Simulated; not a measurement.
`N=[C](O)[GeH2][OH]` → `N=CO` + `[OH][GeH]`  (germylene formation by 1,1-elimination)

Computed with an electronic-structure code on PBE0-D4/def2-TZVP structures; ΔE is electronic, products minus reactants. CCSD(T)/CBS is the MP2 limit (def2-TZVPP, def2-QZVPP) plus CCSD(T) − MP2 in def2-TZVPP, frozen cores. This one scheme is used for every species. DFT in def2-TZVPP. For Ge outer-core shells are correlated without core-valence functions, which leaves a few kJ/mol of doubt a bond. Scalar relativity is left out up to krypton. One conformer a species, not always the lowest.

Is it downhill or uphill in electronic energy at CCSD(T)/CBS, and by how much? (Best estimate.)

The calculation gave: Uphill: ΔE = +19.2 kcal/mol.

What do these levels give: PBE0-D4, ωB97M-V, HF/def2-TZVPP, MP2/def2-QZVPP, SCS-MP2/def2-QZVPP, MP2/CBS(def2)? (An estimate is asked.)

The program gave: PBE0-D4 20.4, ωB97M-V 17.3, HF/def2-TZVPP 14.9, MP2/def2-QZVPP 22.7, SCS-MP2/def2-QZVPP 20.1, MP2/CBS(def2) 21.9 kcal/mol.

Largest T1 diagnostic among the species: 0.016.

In def2-TZVPP, CCSD(T) changes the Hartree–Fock value by +6.3 kcal/mol (the triples alone add +0.9 kcal/mol) and MP2 changes it by +9.1 kcal/mol. The D4 term adds +3.3 kcal/mol with B3LYP and +1.8 kcal/mol with PBE0; it sums over pairs of atoms, weighted by their polarisabilities, and B3LYP, whose exchange is more repulsive, gets the larger term.

B3LYP here is the variant with VWN-RPA as its local correlation; programs differ in this.

Wall times of runs on species here (4 to 10 atoms): PBE0-D4/def2-TZVPP single point (3 runs), 0.85 to 2.9 s each on 2 to 4 threads; CCSD(T)/def2-QZVPP single point (2 runs), 2 s to 9.2 min each on 2 threads, plus one NVIDIA H100 GPU for one of the runs. They ran on AMD EPYC 7R13 or Arm Neoverse V2. The hosts and some GPUs were shared with other jobs. The program was a development build.
